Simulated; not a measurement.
La XXIX, configuration [Ar] 3d10 4s1 (the NIST ground configuration). All-electron calculation, scalar-relativistic Kohn-Sham, exchange-only r2SCAN, spin-polarised, spherical densities, finite nucleus; open shells are filled with parallel spins first (spin-orbit coupling, left out, can overturn this in heavy ions); meta-GGA in the generalised Kohn-Sham scheme; Fermi nuclear charge, rms radius 4.855 fm. Program: a radial shooting solver on a logarithmic mesh with Libxc functionals.

Normalised radial functions P(r) = r R(r), r in bohr:

| r | 3p up | 3p down |
|---|---|---|
| 0.002982 | 0.0247 | 0.0247 |
| 0.004274 | 0.0460 | 0.0460 |
| 0.006176 | 0.0861 | 0.0861 |
| 0.008852 | 0.1563 | 0.1563 |
| 0.01279 | 0.2792 | 0.2792 |
| 0.01833 | 0.4703 | 0.4704 |
| 0.02649 | 0.7446 | 0.7448 |
| 0.03796 | 1.0433 | 1.0435 |
| 0.05485 | 1.2160 | 1.2162 |
| 0.07862 | 0.9700 | 0.9701 |
| 0.1136 | 0.0556 | 0.0556 |
| 0.1641 | -1.2733 | -1.2733 |
| 0.2352 | -2.0778 | -2.0782 |
| 0.3399 | -1.6990 | -1.7000 |
| 0.4872 | -0.7232 | -0.7218 |
| 0.7039 | -0.1305 | -0.1274 |
| 1.009 | -0.0081 | -0.0074 |
| 1.458 | -0.0001 | -0.0001 |

3p up: eigenvalue -2008.4 eV, 1 radial node at r = 0.115 bohr, <r> = 0.277 bohr, 90 % of the charge inside 0.413 bohr. 3p down: eigenvalue -2007.4 eV, 1 radial node at r = 0.115 bohr, <r> = 0.277 bohr, 90 % of the charge inside 0.413 bohr.

Time and hardware: the calculation behind this needed 0.12 s of wall time on one thread of Arm Neoverse V2. The host was shared with other jobs.
